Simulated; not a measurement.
Species: Ho+. Configuration: [Xe] 4f11 6s1. All-electron calculation, scalar-relativistic Kohn-Sham, HCTH/407, spin-polarised, spherical densities, finite nucleus; open shells are filled with parallel spins first (spin-orbit coupling, left out, can overturn this in heavy ions); Fermi nuclear charge, rms radius 5.2022 fm. Program: a radial shooting solver on a logarithmic mesh with Libxc functionals.

Local quantities along the radius. ELF = 1/(1 + alpha^2) is the electron localisation function; alpha = (tau - tau_W)/tau_unif compares the Pauli kinetic energy density with that of the uniform gas (summed over spins). tau is taken from the large components.

```
   r/bohr * ELF (the largest magnitude, 0.999, reaches the edge; | marks zero)
 0.001015 |                                                      *
 0.001387 |                                                      *
  0.00188 |                                                      *
 0.002548 |                                                      *
 0.003453 |                                                      *
 0.004717 |                                                      *
 0.006393 |                                                      *
 0.008664 |                                                     *
  0.01184 |                                                    *
  0.01604 |                                              *
  0.02174 |                             *
  0.02946 |                 *
  0.04025 |                         *
  0.05455 |                                      *
  0.07393 |                                     *
    0.101 |                     *
   0.1369 |                       *
   0.1855 |                                       *
   0.2514 |                              *
   0.3435 |             *
   0.4655 |                                    *
   0.6309 |                                   *
   0.8619 |                  *
    1.168 |                        *
    1.583 |                               *
    2.146 |               *
    2.931 |      *
    3.973 |                        *
    5.384 |                                              *
    7.355 |                                                    *
    9.968 |                                                 *
```

On this mesh the ELF has minima near r = 0.029, 0.12, 0.34, 1.0, 2.9 bohr, which separate the shells, and maxima near 0.064 (0.74), 0.19 (0.72), 0.54 (0.72), 1.6 (0.58), 7.4 (0.97).

The run behind this took 0.68 s on one thread (processor not recorded).
